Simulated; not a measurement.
Al4+, configuration [He] 2s2 2p5.

Method: scalar-relativistic Kohn-Sham, r2SCAN, spin-polarised, spherical densities, finite nucleus; open shells are filled with parallel spins first; meta-GGA in the generalised Kohn-Sham scheme; Fermi nuclear charge, rms radius 3.061 fm; computed with a radial shooting solver on a logarithmic mesh with Libxc functionals.

Energy parts (hartree):
total: -236.38345
kinetic: 236.92278
electron-nucleus: -542.38712
Hartree: 85.78634
exchange-correlation: -16.70545

Orbitals (lengths in bohr, moments of r in powers of bohr; r(max) is where P^2 peaks):
| orbital | occ. | eigenvalue (hartree) | r(max) |
|---|---|---|---|
| 1s up | 1 | -58.86257 | 0.07838 |
| 1s down | 1 | -58.79065 | 0.07835 |
| 2s up | 1 | -6.66642 | 0.4863 |
| 2s down | 1 | -6.53149 | 0.4884 |
| 2p up | 3 | -5.22266 | 0.4154 |
| 2p down | 2 | -5.06624 | 0.4189 |

The highest occupied level is 2p down at -137.86 eV. The electron density at the nucleus is 1505 e/bohr^3 (large components only). Summed over all electrons, <r^2> = 2.891 bohr^2, which gives a Langevin (diamagnetic) susceptibility term of -2.29 x 10^-6 cm^3/mol. The density falls to 0.001 e/bohr^3 at r = 1.83 bohr. Spin moment in Bohr magnetons: 1. The spin density at the nucleus is -0.085 e/bohr^3 (1s -1.172, 2s 1.088). For comparison, the ionisation energy in NIST's Atomic Spectra Database is 153.83 eV (semi-empirical). In exact Kohn-Sham theory the highest level is minus the ionisation energy, but local and semilocal functionals leave it too shallow, through self-interaction and a potential that decays too fast; potentials with the right tail come closer.

Time and hardware: the calculation behind this took 0.15 s on one thread (processor not recorded).
